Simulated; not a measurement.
The same path of ClGeH₃ (5 atoms, charge 0, multiplicity 1) was run 3 times with different band settings. Lost on the way: Ge1–H3. Made: Cl2–H3.

Computed with RKS PBE-D4/def2-SVP.

Relaxed end points:

```xyz
5
Properties=species:S:1:pos:R:3
Ge 0.298 0.000 0.077
Cl 0.695 0.000 2.221
H 1.664 0.000 -0.650
H -0.513 1.278 -0.247
H -0.513 -1.278 -0.247
```

```xyz
5
Properties=species:S:1:pos:R:3
Ge -0.207 0.000 -0.823
Cl 1.397 0.000 1.370
H 2.525 0.000 0.720
H -1.042 1.148 -0.056
H -1.042 -1.148 -0.056
```

Common settings: movable images 9; start path through a guess of the saddle point; force threshold 0.03 eV/Å; iteration limit 60; end points relaxed.

| run | climbing image | spring | optimiser |
| --- | --- | --- | --- |
| 1 | yes | 5.0 eV/Å² | quadratic models (default) |
| 2 | yes | 0.1 eV/Å² | quadratic models (default) |
| 3 | from the first iteration | 5.0 eV/Å² | fire |

What does each run give, and how far can it be trusted?

Run 1: converged after 9 iterations, highest image 2.108 eV above the first end. A vibrational analysis at the climbing image gives one clearly imaginary mode, 415i cm⁻¹: a first-order saddle point.
Run 2: converged after 8 iterations, highest image 2.108 eV above the first end. Another band between the same ends (9 images) ends at a top of the same energy, where a vibrational analysis finds 1 clearly imaginary mode.
Run 3: converged after 53 iterations, highest image 2.108 eV above the first end. Another band between the same ends (9 images) ends at a top of the same energy, where a vibrational analysis finds 1 clearly imaginary mode.
The orbitals stay closed-shell, which can raise the energy where a bond breaks towards radicals; this wasn't checked here.

Wall time of the runs: PBE-D4/def2-SVP relaxation (2 runs, 5 atoms), 7.5 to 20 s each; PBE-D4/def2-SVP vibrational analysis, 23 s; PBE-D4/def2-SVP path search (3 runs, 5 atoms), 1.7 to 8.7 min each. They ran on one thread of Intel Xeon Platinum 8259CL (Skylake/Cascade Lake). Launch command: `dft run input.yaml --threads 1 --pin off --max-ram 2048MiB --backend cpu --events-out ev --progress --plain --runs-dir out`. This isn't a like-for-like benchmark. The hosts were shared, and the program was a development build.
